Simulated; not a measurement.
fac-MoBr3(py)3 (C15H15Br3MoN3), relaxed as a quartet with UKS PBE-D4/def2-SVP, starting from the GFN2-xTB geometry. Force threshold 0.03 eV/Å.

In the def2 sets Mo takes a core potential; there is no spin–orbit coupling. Single mean-field runs in def2-SVP are fitted with def2-universal-jkfit. Another isomer (quartet) lies 0.52 eV lower at PBE0-D4/def2-TZVP; other spin states weren't run for this one.

Start:

Cartesian coordinates in Å:
```
Br -0.789 -3.504 1.183
Br -3.426 -0.884 1.384
Br -2.298 -2.324 -1.908
C -2.822 0.944 -1.281
C -3.203 2.170 -1.780
C -2.341 3.253 -1.677
C -1.115 3.031 -1.065
C -0.808 1.772 -0.598
C 1.675 -1.951 -0.546
C 2.833 -2.063 -1.283
C 2.907 -1.477 -2.540
C 1.781 -0.801 -2.994
C 0.657 -0.741 -2.201
C -0.485 -0.669 3.031
C 0.247 -0.345 4.153
C 1.490 0.257 4.015
C 1.937 0.493 2.722
C 1.141 0.141 1.654
Mo -1.218 -1.219 0.127
N -1.632 0.712 -0.688
N 0.574 -1.297 -0.974
N -0.074 -0.433 1.768
H -3.502 0.107 -1.361
H -4.173 2.270 -2.240
H -2.613 4.227 -2.051
H -0.398 3.829 -0.947
H 0.147 1.604 -0.119
H 1.612 -2.414 0.430
H 3.665 -2.615 -0.875
H 3.797 -1.552 -3.143
H 1.766 -0.334 -3.966
H -0.231 -0.242 -2.566
H -1.446 -1.147 3.153
H -0.159 -0.570 5.126
H 2.087 0.523 4.872
H 2.899 0.943 2.536
H 1.515 0.307 0.651
```

```tsv
step	energy (eV)	largest force component (eV/Å)	SCF passes
1	-232175.1169	1.057	46
2	-232175.4545	0.314	30
3	-232175.4914	0.115	25
4	-232175.5005	0.074	25
5	-232175.5014	0.074	24
6	-232175.5042	0.029	25
7	-232175.5056	0.027	23
8	-232175.5071	0.042	23
9	-232175.5079	0.032	24
10	-232175.5090	0.020	23
11 (rejected)	-232175.5089	0.060	23
12	-232175.5096	0.014	23
```

Force components are those of the run's own axes.

End:

```xyz
37

Br   -0.728   -3.584    1.070
Br   -3.401   -1.014    1.461
Br   -2.435   -2.199   -1.944
C    -2.917    1.039   -1.111
C    -3.261    2.296   -1.616
C    -2.286    3.299   -1.700
C    -0.985    2.995   -1.272
C    -0.718    1.714   -0.782
C     1.733   -1.954   -0.566
C     2.928   -2.006   -1.289
C     2.980   -1.442   -2.573
C     1.814   -0.857   -3.089
C     0.653   -0.845   -2.311
C    -0.507   -0.796    3.103
C     0.200   -0.406    4.244
C     1.396    0.311    4.107
C     1.843    0.607    2.811
C     1.079    0.185    1.719
Mo   -1.258   -1.298    0.112
N    -1.657    0.742   -0.690
N     0.607   -1.368   -1.056
N    -0.087   -0.497    1.844
H    -3.652    0.226   -1.028
H    -4.297    2.474   -1.939
H    -2.532    4.298   -2.091
H    -0.175    3.737   -1.316
H     0.295    1.451   -0.448
H     1.631   -2.419    0.426
H     3.803   -2.499   -0.842
H     3.907   -1.471   -3.165
H     1.788   -0.420   -4.097
H    -0.293   -0.437   -2.695
H    -1.453   -1.352    3.169
H    -0.198   -0.675    5.233
H     1.972    0.628    4.989
H     2.780    1.156    2.634
H     1.429    0.381    0.696
```

By distances, no bond broke or formed. The bond that changes most is Mo19–N21, from 2.11 to 2.20 Å (atoms count from 1).

The force fell under the threshold at step 6, but the optimiser went on and released 0.005 eV more. No frequencies were taken in this run, so the end may be a saddle point.

Hardware: 4 threads of AMD EPYC 7R13 on a shared host and a share (37 GiB) of an NVIDIA H100 80GB HBM3. Wall time 45 s, peak host memory 0.99 GiB.
